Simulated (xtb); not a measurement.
C$_{3}$H$_{12}$InN, triplet, at the geometry of the source list (GFN-xTB shapes and energies of metal compounds can be far from the true ones) (a higher spin typed on purpose: for a closed-shell molecule this is an excited state); GFN1-xTB with GBSA(methanol) (xtb 6.7.1).

The xtb input:
```
$ xtb mol.xyz --gfn 1 --uhf 2 --gbsa methanol --json

# file mol.xyz
17

In    -0.36000000     0.18810000     0.29800000
C      0.12560000     2.32290000    -0.14480000
H      0.98950000     2.39300000    -0.80540000
H      0.35610000     2.86060000     0.77390000
H     -0.71390000     2.82020000    -0.62830000
C      0.44670000    -0.74900000     2.15760000
H      0.91170000    -0.00080000     2.79870000
H      1.19310000    -1.50580000     1.91710000
H     -0.35250000    -1.22910000     2.72050000
C     -2.04650000    -0.80280000    -0.78000000
H     -2.80280000    -0.07210000    -1.06270000
H     -2.51910000    -1.55460000    -0.14920000
H     -1.69210000    -1.29230000    -1.68690000
N      1.42470000    -0.74480000    -1.19300000
H      1.55370000    -1.73630000    -1.01910000
H      2.30870000    -0.27480000    -1.02700000
H      1.17710000    -0.62230000    -2.16950000
```

What does xtb print? Leave out banner, timings and long lists.


```
   ID    Z sym.   atoms
    1   49 In     1
    2    6 C      2, 6, 10
    3    1 H      3-5, 7-9, 11-13, 15-17
    4    7 N      14

           -------------------------------------------------
          |                Calculation Setup                |
           -------------------------------------------------

           -------------------------------------------------
          |                 G F N 1 - x T B                 |
           -------------------------------------------------

      * Solvation model:               GBSA
        Solvent                        methanol
        Parameter file                 internal GFN1-xTB/GBSA
        Dielectric constant                3.3600E+01
        Reference state                gsolv [1 M gas/solution]
        Free energy shift                  2.3782E-03 Eh       1.4924E+00 kcal/mol
        Temperature                        2.9815E+02 K
        Density                            7.9200E-01 kg/L
        Solvent mass                       3.2040E+01 g/mol
        Interaction kernel             Still
        Born radius scaling (c1)           1.6509E+00
        Born radii integrator          GBOBC
        Born offset                        7.8003E-02 a0       1.4740E-01 AA
        H-bond correction              true
        Ion screening                  false
        Surface tension                    1.0000E-05 Eh       1.5569E+01 dyn/cm
        Grid points                               230 per atom

          ...................................................
          :                      SETUP                      :
          :.................................................:
          :  # basis functions                  50          :
          :  # atomic orbitals                  49          :
          :  # shells                           35          :
          :  # electrons                        32          :
          :  # halogen bonds                     0          :
          :  max. iterations                   250          :
          :  Hamiltonian                  GFN1-xTB          :
          :  restarted?                      false          :
          :  GBSA solvation                   true          :
          :  PC potential                    false          :
          :  electronic temp.          300.0000000     K    :
          :  accuracy                    1.0000000          :
          :  -> integral cutoff          0.2500000E+02      :
          :  -> integral neglect         0.1000000E-07      :
          :  -> SCF convergence          0.1000000E-05 Eh   :
          :  -> wf. convergence          0.2000000E-04 e    :
          :  Broyden damping             0.4000000          :
          :  net charge                          0          :
          :  unpaired electrons                  2          :
          ...................................................

 iter      E             dE          RMSdq      gap      omega  full diag
   1    -17.5415381 -0.175415E+02  0.657E+00    1.33       0.0  T
   2    -17.5583477 -0.168096E-01  0.400E+00    1.55       1.0  T
   3    -17.5497066  0.864109E-02  0.848E-01    1.69       1.0  T
   4    -17.5391313  0.105752E-01  0.113E+00    1.62       1.0  T
   5    -17.5536868 -0.145555E-01  0.568E-01    1.61       1.0  T
   6    -17.5583403 -0.465347E-02  0.296E-01    1.61       1.0  T
   7    -17.5554539  0.288641E-02  0.482E-01    1.62       1.0  T
   8    -17.5599843 -0.453038E-02  0.731E-02    1.61       1.0  T
   9    -17.5600834 -0.991150E-04  0.178E-02    1.62       1.4  T
  10    -17.5600889 -0.548320E-05  0.549E-03    1.62       4.4  T
  11    -17.5600894 -0.565374E-06  0.565E-04    1.62      42.9  T
  12    -17.5600894 -0.433073E-08  0.251E-04    1.62      96.5  T
  13    -17.5600894 -0.101413E-08  0.801E-05    1.62     302.7  T
  14    -17.5600894 -0.984208E-10  0.365E-05    1.62     664.8  T

   *** convergence criteria satisfied after 14 iterations ***

 transition dipole moment (au) for excitation:          16          17
     X       Y       Z
   0.2554  -1.2707   1.0986  total (au/Debye):    1.699   4.319
 dE (eV)             :    4.904
 oscillator strength :  0.49053E+00

         :::::::::::::::::::::::::::::::::::::::::::::::::::::
         ::                     SUMMARY                     ::
         :::::::::::::::::::::::::::::::::::::::::::::::::::::
         :: total energy             -17.347109307859 Eh    ::
         :: total w/o Gsasa/hb       -17.337340972355 Eh    ::
         :: gradient norm              0.118171855724 Eh/a0 ::
         :: HOMO-LUMO gap              1.615602364818 eV    ::
         ::.................................................::
         :: SCC energy               -17.560089424289 Eh    ::
         :: -> electrostatic           0.022773383568 Eh    ::
         :: -> Gsolv                  -0.014460529853 Eh    ::
         ::    -> Gelec               -0.004692194349 Eh    ::
         ::    -> Gsasa               -0.007686762236 Eh    ::
         ::    -> Ghb                 -0.004459800054 Eh    ::
         ::    -> Gshift               0.002378226786 Eh    ::
         :: repulsion energy           0.218418362334 Eh    ::
         :: dispersion energy         -0.005438245903 Eh    ::
         :: halogen bond corr.         0.000000000000 Eh    ::
         :: add. restraining           0.000000000000 Eh    ::
         :: total charge              -0.000000000000 e     ::
         :::::::::::::::::::::::::::::::::::::::::::::::::::::

           -------------------------------------------------
          |                Property Printout                |
           -------------------------------------------------

    * Orbital Energies and Occupations

         #    Occupation            Energy/Eh            Energy/eV
      -------------------------------------------------------------
         1        2.0000           -0.7626838             -20.7537
       ...           ...                  ...                  ...
         5        2.0000           -0.5681709             -15.4607
         6        2.0000           -0.5481724             -14.9165
         7        2.0000           -0.5481656             -14.9163
         8        2.0000           -0.4958550             -13.4929
         9        2.0000           -0.4937412             -13.4354
        10        2.0000           -0.4935449             -13.4300
        11        2.0000           -0.4903051             -13.3419
        12        2.0000           -0.4901918             -13.3388
        13        2.0000           -0.4887775             -13.3003
        14        2.0000           -0.4431974             -12.0600
        15        1.5009           -0.3882153             -10.5639
        16        1.4991           -0.3882083             -10.5637
        17        1.0000           -0.2079788              -5.6594 (HOMO)
        18                         -0.1486065              -4.0438 (LUMO)
        19                         -0.1475575              -4.0152
        20                         -0.1445634              -3.9338
        21                         -0.1335686              -3.6346
        22                         -0.1330307              -3.6200
        23                         -0.1015081              -2.7622
        24                         -0.1009824              -2.7479
        25                         -0.0932515              -2.5375
        26                         -0.0355328              -0.9669
        27                         -0.0312002              -0.8490
        28                         -0.0289364              -0.7874
       ...                                ...                  ...
        49                          0.6882369              18.7279
      -------------------------------------------------------------
                  HL-Gap            0.0593723 Eh            1.6156 eV
             Fermi-level           -0.2833325 Eh           -7.7099 eV

  Mulliken/CM5 charges         n(s)   n(p)   n(d)
     1In    0.35100  0.36896   1.714  0.873  0.061
     2C    -0.19872 -0.34954   1.065  3.134  0.000
     3H     0.01697  0.06858   0.983  0.000  0.000
     4H     0.01476  0.06573   0.985  0.000  0.000
     5H     0.01519  0.06615   0.985  0.000  0.000
     6C    -0.19836 -0.34913   1.065  3.133  0.000
     7H     0.01568  0.06661   0.984  0.000  0.000
     8H     0.01695  0.06852   0.983  0.000  0.000
     9H     0.01420  0.06517   0.986  0.000  0.000
    10C    -0.19898 -0.34979   1.065  3.134  0.000
    11H     0.01452  0.06550   0.985  0.000  0.000
    12H     0.01539  0.06634   0.985  0.000  0.000
    13H     0.01692  0.06850   0.983  0.000  0.000
    14N    -0.49922 -1.07534   1.465  4.034  0.000
    15H     0.20113  0.38447   0.799  0.000  0.000
    16H     0.20141  0.38477   0.799  0.000  0.000
    17H     0.20115  0.38450   0.799  0.000  0.000

Wiberg/Mayer (AO) data.
largest (>0.10) Wiberg bond orders for each atom

 ---------------------------------------------------------------------------
     #   Z sym  total        # sym  WBO       # sym  WBO       # sym  WBO
 ---------------------------------------------------------------------------
     1  49 In   1.932 --     6 C    0.432    10 C    0.432     2 C    0.432
                            14 N    0.293
     2   6 C    3.465 --     5 H    0.966     4 H    0.966     3 H    0.965
                             1 In   0.432
     3   1 H    1.026 --     2 C    0.965
     4   1 H    1.030 --     2 C    0.966
     5   1 H    1.029 --     2 C    0.966
     6   6 C    3.465 --     9 H    0.966     7 H    0.966     8 H    0.965
                             1 In   0.432
     7   1 H    1.027 --     6 C    0.966
     8   1 H    1.026 --     6 C    0.965
     9   1 H    1.032 --     6 C    0.966
    10   6 C    3.466 --    11 H    0.966    12 H    0.966    13 H    0.965
                             1 In   0.432
    11   1 H    1.030 --    10 C    0.966
    12   1 H    1.028 --    10 C    0.966
    13   1 H    1.026 --    10 C    0.965
    14   7 N    3.170 --    17 H    0.940    15 H    0.940    16 H    0.940
                             1 In   0.293
    15   1 H    1.001 --    14 N    0.940
    16   1 H    1.000 --    14 N    0.940
    17   1 H    1.001 --    14 N    0.940
 ---------------------------------------------------------------------------

Topologies differ in total number of bonds
Writing topology from bond orders to xtbtopo.mol

 dipole moment from electron density (au)
     X       Y       Z
   1.0417  -0.5416  -0.8645  total (Debye):    3.706

           -------------------------------------------------
          | TOTAL ENERGY              -17.347109307859 Eh   |
          | GRADIENT NORM               0.118171855724 Eh/α |
          | HOMO-LUMO GAP               1.615602364818 eV   |
           -------------------------------------------------

normal termination of xtb
```
